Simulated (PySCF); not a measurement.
**How methods differ on the ionisation energy of Ac⁺**

Ac⁺ [Rn] 7s2 (1S) → Ac²⁺ [Rn] 7s1 (2S), as a difference of total energies. Computed with PySCF 2.14 in cc-pwCVTZ-X2C (13s12p10d8f4g1h, 202 functions), with the spin-free X2C one-electron Hamiltonian (Gaussian nucleus). The calculations carry no spin-orbit coupling.

| method | ionisation energy (eV) |
| --- | --- |
| UHF | 10.518 |
| TPSS | 11.529 |
| B97-3 | 11.761 |

Problem. Which method comes closest to the reference value, and which is furthest?

Solution. The reference is 11.75 ± 0.03 eV (semi-empirical (NIST evaluation); NIST Atomic Spectra Database, ionization energies). Closest: B97-3 (error 0.011 eV); furthest: UHF (error -1.232 eV).
